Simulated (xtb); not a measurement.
Input for xtb:
```
$ xtb mol.xyz --gfn 2 --opt vtight --json

# file mol.xyz
7

Si    -0.80526495     0.13086156    -0.02753494
P      1.33295850    -0.00950747    -0.59492835
H     -1.54551967    -0.83607169    -0.90722174
H     -1.25714087     1.48965399    -0.41686733
H     -1.05919896    -0.12592212     1.37989640
H      1.58006441    -1.19214801     0.03054853
H      1.82232402     0.64496901     0.41707437
```

Task: What does this run give for the HOMO-LUMO gap, total energy at the end of the optimisation, dipole moment?

Result: 
- HOMO-LUMO gap: 4.76 eV
- total energy at the end of the optimisation: -6.788113 Ha
- dipole moment: 1.60 D
